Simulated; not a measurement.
The same ligand exchange along the group B, Al, Ga, In.

Calculated with an electronic-structure code (gas phase, PBE0-D4/def2-TZVP geometries, no zero-point term in ΔE). CCSD(T)/CBS adds triple-zeta CCSD(T) − MP2 to the extrapolated MP2 energy (def2 sets, frozen cores). This one scheme is used for every species. Functionals use def2-TZVPP. B3LYP here is the variant with VWN-RPA as its local correlation; programs differ in this. def2 core potentials past Kr. For Ga, In, Se outer-core shells are correlated without core-valence functions, which leaves a few kJ/mol of doubt a bond. Scalar relativity is left out up to krypton. One conformer a species, not always the lowest.

```csv
reaction,CCSD(T)/CBS(def2) (kJ/mol)
`FB(F)[SeH]` + CH₃OH → `COB(F)F` + H₂Se,?
`[F][Al]([F])[SeH]` + CH₃OH → `C[O][Al]([F])[F]` + H₂Se,-9
`[F][Ga]([F])[SeH]` + CH₃OH → `C[O][Ga]([F])[F]` + H₂Se,60
`[F][In]([F])[SeH]` + CH₃OH → `C[O][In]([F])[F]` + H₂Se,103
```

(1) Fill in the missing values. (An estimate is asked.)

Largest T1 diagnostic: 0.017, for `C[O][In]([F])[F]`.

Answers

(1) The calculation gave: `FB(F)[SeH]` + CH₃OH → `COB(F)F` + H₂Se: -79.0 kJ/mol.

Wall-clock times of runs on species here (3 to 8 atoms): PBE0-D4/def2-TZVPP single point (10 runs), 0.56 to 7 s each; PBE0-D4/def2-TZVP vibrational analysis (10 runs), 4.5 s to 5.2 min each. They ran on 2 to 4 threads of AMD EPYC 7R13 (where recorded). Some hosts were shared, so the times are rough. The program was a development build.
